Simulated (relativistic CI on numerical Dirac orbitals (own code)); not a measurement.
Calculated at this level of theory: Dirac-Coulomb-Breit CI, orbitals from a KLI potential per configuration, QED by a radiative potential, unscaled Slater integrals (own radial code, finite nucleus).

Configurations in the expansion (outside the closed core [Kr] 4d10): 4f¹⁴5s²5p⁵, 4f¹⁴5s5p⁶, 4f¹⁴5s²5p⁴5d, 4f¹⁴5s²5p⁴5f, 4f¹⁴5s5p⁵5d, 4f¹⁴5s²5p⁴5g, 4f¹⁴5s5p⁵5f, 4f¹³5s²5p⁶, 4f¹⁴5p⁶5d, 4f¹⁴5s²5p³5d5f, 4f¹⁴5s²5p⁴6s, 4f¹⁴5s5p⁵5g, 4f¹⁴5s5p⁴5d², 4f¹⁴5s²5p⁴6p, 4f¹⁴5p⁶5f, 4f¹⁴5p⁶6s, 4f¹⁴5s²5p³5f6s, 4f¹⁴5s5p⁴5d6s, 4f¹⁴5s5p⁵6s, 4f¹³5s²5p⁵5d, 4f¹⁴5s²5p⁴6d, 4f¹⁴5p⁶5g, 4f¹⁴5s²5p³5f5g, 4f¹⁴5s5p⁴5d5g, 4f¹⁴5p⁵5d², 4f¹⁴5p⁴5d³, 4f¹⁴5p⁴5d²5f, 4f¹⁴5p⁴5d²5g, 4f¹⁴5s²5p³5d6s, 4f¹⁴5s²5p²5d²6s, 4f¹⁴5s²5p²5d5f6s, 4f¹⁴5s5p³5d²6s, 4f¹⁴5s²5p²5d5g6s, 4f¹⁴5s5p³5d5f6s, 4f¹⁴5s²5p³6s², 4f¹⁴5s²5p²5d6s², 4f¹⁴5s²5p²5f6s², 4f¹⁴5s5p³5d6s², 4f¹⁴5s²5p²5g6s², 4f¹⁴5s5p³5f6s². Double excitations out of closed p, d and f shells are left out; levels of such configurations are missing from the list, as are those of other unlisted configurations, and high levels can miss mixing partners. These lack a partner that the ground configuration has and come out too high: 4f¹³5s²5p⁶, 4f¹⁴5s²5p⁴6s, 4f¹⁴5s²5p⁴6p, 4f¹³5s²5p⁵5d, 4f¹⁴5s²5p⁴6d.

At this charge energies of transitions that change n are usually good to better than 1 %, and those within a shell (Δn = 0) to a few per cent.

Outline of the computed level scheme of Rf XXXVIII. Lowest level of each configuration: 4f¹⁴5s²5p⁵ ²P°3/2 at 0.000 eV; 4f¹⁴5s²5p⁴5d ⁴D3/2 at 135.499 eV; 4f¹⁴5s5p⁶ ²S1/2 at 253.539 eV; 4f¹⁴5s²5p⁴5f ²F°5/2 at 344.350 eV; 4f¹⁴5s5p⁵5d ⁴P°1/2 at 388.831 eV.

Some strong electric-dipole decays among the lowest 45 levels: 4f¹⁴5s²5p⁴5d ²S1/2 → 4f¹⁴5s²5p⁵ ²P°3/2 (6.1e+12 s⁻¹); 4f¹⁴5s²5p⁴5d ²D5/2 → 4f¹⁴5s²5p⁵ ²P°3/2 (4.6e+12 s⁻¹); 4f¹⁴5s²5p⁴5d ²P3/2 → 4f¹⁴5s²5p⁵ ²P°3/2 (4.4e+12 s⁻¹); 4f¹⁴5s²5p⁴5d ²P1/2 → 4f¹⁴5s²5p⁵ ²P°1/2 (2.2e+12 s⁻¹); 4f¹⁴5s5p⁶ ²S1/2 → 4f¹⁴5s²5p⁵ ²P°3/2 (1.7e+12 s⁻¹); 4f¹⁴5s²5p⁴5d ²D3/2 → 4f¹⁴5s²5p⁵ ²P°1/2 (1.6e+12 s⁻¹); 4f¹⁴5s²5p⁴5d ²D5/2 → 4f¹⁴5s²5p⁵ ²P°3/2 (1.4e+12 s⁻¹); 4f¹⁴5s5p⁵5d ⁴F°7/2 → 4f¹⁴5s²5p⁴5d ²F7/2 (1.3e+12 s⁻¹).

LS names give the leading component of a level, which can be under half, so a name can repeat, a term be missing and a line seem to break the LS rules.

Run time: the run behind this needed 11 s on one thread of Arm Neoverse V2. The host was shared, so the time is rough.
